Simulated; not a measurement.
Results of a calculation; reference values are marked as such.
All-electron atom: Sm in [Xe] 4f6 6s2. Level of theory: Dirac Kohn-Sham, exchange-only B88, spin-unpolarised, spherical densities, finite nucleus; open shells fill j = l - 1/2 first; Fermi nuclear charge, rms radius 5.0819 fm (a radial shooting solver on a logarithmic mesh with Libxc functionals).

Radial electron density D(r) = 4 pi r^2 rho(r):

r (bohr)  D(r) (e/bohr)
0.003817          28.20
0.00448           34.56
0.005215          41.38
0.00612           49.22
0.007124          57.04
0.008361          65.21
0.009733          72.36
0.01142           78.56
0.0133            82.54
0.01548           84.18
0.01817           83.30
0.02115           80.50
0.02482           76.78
0.02889           74.31
0.0339            74.89
0.03947           79.69
0.04632           88.82
0.05392           98.97
0.06277           106.7
0.07367           108.2
0.08576           102.2
0.1006            91.26
0.1172            82.80
0.1375            81.80
0.1601            88.17
0.1878            94.93
0.2187            92.14
0.2546            77.30
0.2987            55.80
0.3478            41.23
0.4081            38.34
0.4751            42.86
0.5575            45.09
0.6491            39.86
0.7617            29.39
0.8867            20.15
1.032             14.40
1.211             11.36
1.41              9.375
1.655             7.045
1.927             4.722
2.261             2.746
2.632             1.586
3.089            0.9929
3.596            0.7484
4.186            0.5953
4.912            0.4319
5.719            0.2755
6.711            0.1427
7.813           0.06306
9.169           0.02137
10.67          0.006050
12.53          0.001213
14.58         0.0001953

D(r) has 4 maxima, at r = 0.0159, 0.0702, 0.195, 0.540 bohr, and minima at 0.0306, 0.129, 0.392 bohr, inside which lie 2.01, 11.18, 29.30 electrons.

The run behind this took 0.3 s (wall time) on one thread (processor not recorded).
